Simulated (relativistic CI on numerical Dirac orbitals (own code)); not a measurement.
Line list: Forbidden lines, Es XXVI

These numbers are calculated, not measured: Dirac-Coulomb-Breit CI, separate exchange-only KLI orbitals for each configuration, QED by a radiative potential, unscaled Slater integrals (own radial code, finite nucleus).

Configuration list (outside the closed core [Kr] 4d10 4f14): 5s²5p⁶5d⁶, 5s²5p⁶5d⁵5f, 5s²5p⁵5d⁷, 5s²5p⁴5d⁸, 5s²5p⁶5d⁵6s, 5s²5p⁶5d⁵5g, 5s5p⁶5d⁷, 5s²5p⁶5d⁵6p, 5s²5p⁶5d⁴6s², 5s²5p⁶5d⁴5f6s, 5p⁶5d⁸, 5s²5p⁶5d⁵6d, 5s²5p⁶5d⁵7s, 5s5p⁶5d⁵6s², 5s5p⁶5d⁶6s, 5p⁶5d⁷6s. Levels of other configurations are missing.

| λ vac (Å) | Lower | Upper | Type | A (s⁻¹) | log gf |
| --- | --- | --- | --- | --- | --- |
| 530.42 | 5s²5p⁶5d⁶ ³F4 [1] | 5s²5p⁶5d⁶ ³F3 [15] | M1 | 5.72e+03 | -5.77 |
| 554.05 | 5s²5p⁶5d⁶ ⁵D3 [4] | 5s²5p⁶5d⁶ ³F2 [24] | M1 | 7.92e+03 | -5.74 |
| 572.45 | 5s²5p⁶5d⁶ ³P2 [2] | 5s²5p⁶5d⁶ ³F3 [15] | M1 | 6.52e+03 | -5.65 |
| 613.80 | 5s²5p⁶5d⁶ ⁵D1 [6] | 5s²5p⁶5d⁶ ³D1 [23] | M1 | 2.38e+04 | -5.40 |
| 639.23 | 5s²5p⁶5d⁶ ³F4 [1] | 5s²5p⁶5d⁶ ³D3 [10] | M1 | 1.49e+04 | -5.19 |
| 640.67 | 5s²5p⁶5d⁶ ³G5 [7] | 5s²5p⁶5d⁶ ¹G4 [25] | M1 | 2.72e+04 | -4.82 |
| 655.44 | 5s²5p⁶5d⁶ ⁵D3 [4] | 5s²5p⁶5d⁶ ⁵D3 [19] | M1 | 3.22e+04 | -4.84 |
| 679.33 | 5s²5p⁶5d⁶ ⁵D4 [5] | 5s²5p⁶5d⁶ ⁵D3 [19] | M1 | 2.66e+04 | -4.89 |
| 684.77 | 5s²5p⁶5d⁶ ³F2 [9] | 5s²5p⁶5d⁶ ³F2 [24] | M1 | 2.21e+04 | -5.11 |
| 691.44 | 5s²5p⁶5d⁶ ³G5 [7] | 5s²5p⁶5d⁶ ¹I6 [22] | M1 | 8.61e+03 | -5.10 |
| 700.59 | 5s²5p⁶5d⁶ ⁵D4 [5] | 5s²5p⁶5d⁶ ³H4 [18] | M1 | 6.54e+04 | -4.36 |
| 701.13 | 5s²5p⁶5d⁶ ³F4 [1] | 5s²5p⁶5d⁶ ³G5 [7] | M1 | 9.38e+03 | -5.12 |
| 701.30 | 5s²5p⁶5d⁶ ³P2 [2] | 5s²5p⁶5d⁶ ³D3 [10] | M1 | 4.33e+03 | -5.65 |
| 703.18 | 5s²5p⁶5d⁶ ³D3 [10] | 5s²5p⁶5d⁶ ³F2 [24] | M1 | 1.25e+04 | -5.33 |
| 704.84 | 5s²5p⁶5d⁶ ³H6 [8] | 5s²5p⁶5d⁶ ¹I6 [22] | M1 | 1.97e+04 | -4.72 |
| 720.62 | 5s²5p⁶5d⁶ ³P2 [2] | 5s²5p⁶5d⁶ ³F2 [9] | M1 | 2.84e+04 | -4.96 |
| 743.86 | 5s²5p⁶5d⁶ ³F2 [9] | 5s²5p⁶5d⁶ ³F3 [21] | M1 | 1.39e+04 | -5.09 |
| 744.92 | 5s²5p⁶5d⁶ ³G5 [7] | 5s²5p⁶5d⁶ ³H5 [20] | M1 | 1.28e+04 | -4.93 |
| 752.71 | 5s²5p⁶5d⁶ ³P0 [3] | 5s²5p⁶5d⁶ ³P1 [12] | M1 | 1.79e+04 | -5.34 |
| 758.98 | 5s²5p⁶5d⁶ ⁵D3 [4] | 5s²5p⁶5d⁶ ⁵D2 [16] | M1 | 7.45e+04 | -4.49 |
| 760.49 | 5s²5p⁶5d⁶ ³H6 [8] | 5s²5p⁶5d⁶ ³H5 [20] | M1 | 2.46e+04 | -4.63 |
| 765.64 | 5s²5p⁶5d⁶ ³D3 [10] | 5s²5p⁶5d⁶ ³F3 [21] | M1 | 2.08e+04 | -4.89 |
| 777.80 | 5s²5p⁶5d⁶ ⁵D1 [6] | 5s²5p⁶5d⁶ ⁵D0 [17] | M1 | 1.08e+05 | -5.01 |
| 808.86 | 5s²5p⁶5d⁶ ³G5 [7] | 5s²5p⁶5d⁶ ³H4 [18] | M1 | 1.16e+04 | -4.99 |
| 809.57 | 5s²5p⁶5d⁶ ³F4 [1] | 5s²5p⁶5d⁶ ⁵D4 [5] | M1 | 4.11e+04 | -4.44 |
| 812.95 | 5s²5p⁶5d⁶ ⁵D1 [6] | 5s²5p⁶5d⁶ ⁵D2 [16] | M1 | 2.26e+04 | -4.95 |
| 846.31 | 5s²5p⁶5d⁶ ³F4 [1] | 5s²5p⁶5d⁶ ⁵D3 [4] | M1 | 3.30e+04 | -4.61 |
| 846.63 | 5s²5p⁶5d⁶ ³F2 [9] | 5s²5p⁶5d⁶ ⁵D3 [19] | M1 | 9.90e+03 | -5.13 |
| 884.47 | 5s²5p⁶5d⁶ ³P2 [2] | 5s²5p⁶5d⁶ ⁵D1 [6] | M1 | 4.35e+04 | -4.82 |
| 958.63 | 5s²5p⁶5d⁶ ³P2 [2] | 5s²5p⁶5d⁶ ⁵D3 [4] | M1 | 1.08e+04 | -4.98 |

Terms are leading LS components. Brackets give the number of a level in order of energy, since labels repeat. The list gives strong lines, with weight on those to low levels, among the lowest 200 of 2842 levels, so that lines to higher ones, which can be the strongest, are missing. Levels whose partners in the same complex of configurations lie outside the list can be far off, and so can their lines. Rates are taken at the computed energies, electric ones in the length gauge.

At this charge energies of transitions that change n are usually good to better than 1 %, and those within a shell (Δn = 0) to a few per cent. Terms inside the open d or f shell come out 10 to 20 % too wide with unscaled integrals.

LS names give the leading component of a level, which can be under half, so a name can repeat, a term be missing and a line seem to break the LS rules.

Run time: the calculation behind this took 1.7 s of wall time on one thread (processor not recorded).
